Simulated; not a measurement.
Program: an electronic-structure code.

A structure relaxed at PBE0-D4/def2-TZVP, charge 0, multiplicity 1:

Cartesian coordinates in Å:
```
N 0.4671 1.1143 1.0895
C -0.3777 0.3278 0.1894
Al -0.0110 0.7204 -1.6987
Si 0.0305 -1.4870 0.4484
H 0.2182 0.9843 2.0620
H 0.4440 2.1053 0.8907
H -1.4683 0.4375 0.3442
H -0.6738 -0.1803 -2.8248
H 0.9177 1.9559 -2.0632
H 1.3605 -1.8170 -0.1418
H 0.0872 -1.8095 1.9029
H -0.9944 -2.3516 -0.1987
```

(1) Give its formula and SMILES.

(2) Summarise the bond lengths by kind.

## Answers

(1) CH8AlNSi, `N[CH]([AlH2])[SiH3]`.

(2) 1 × C–N 1.464 Å; 2 × H–N 1.011 to 1.012 Å; 1 × Al–C 1.963 Å; 1 × C–Si 1.878 Å; 1 × C–H 1.107 Å; 2 × Al–H 1.587 to 1.588 Å; 3 × H–Si 1.489 to 1.492 Å.

Wall-clock time of a run on this molecule (12 atoms): PBE0-D4/def2-TZVP relaxation, 45 s. It ran on 4 threads of Arm Neoverse V1. The host was shared, so the time is rough. The program was a development build.
